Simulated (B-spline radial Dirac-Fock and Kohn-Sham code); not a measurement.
# At⁵⁰⁺: L2-M45M45 lines in intermediate coupling

System: the At⁵⁰⁺ ion in the configuration 1s2 2s2 2p6 3s2 3p6 3d10 4s2 4p5.

Calculated with a radial finite-basis atomic code, using Dirac-Fock ΔSCF + Breit + QED. The two-hole levels come from diagonalising the Coulomb interaction among the jj configurations; intensities are independent-particle Coulomb rates. Kinetic energies are from the vacuum level. Correlation energy is missing from these numbers. Open outer shells are spectators and are not coupled to the holes.

```
kinetic energy (eV)  J  leading jj holes (weight)  leading LS term (weight)  intensity (%)
             8333.4  0                M4M4 (0.99)                ³P0 (0.53)            2.0
             8362.2  2                M4M4 (1.00)                ³F2 (0.62)           17.2
             8478.7  4                M4M5 (1.00)                ¹G4 (0.85)           67.8
             8479.9  1                M4M5 (1.00)                ³P1 (1.00)            1.1
             8485.3  2                M4M5 (1.00)                ³P2 (0.51)            1.3
             8497.0  3                M4M5 (1.00)                ³F3 (1.00)            8.4
             8587.4  0                M5M5 (0.99)                ¹S0 (0.53)            0.2
             8611.5  2                M5M5 (1.00)                ¹D2 (0.49)            1.6
             8621.8  4                M5M5 (1.00)                ³F4 (0.85)            0.5
```

The strongest line, by its leading LS label ¹G4, lies at 8478.7 eV. The mean weight of the leading component is 1.00 in jj and 0.71 in LS coupling, so jj labels describe these levels better.
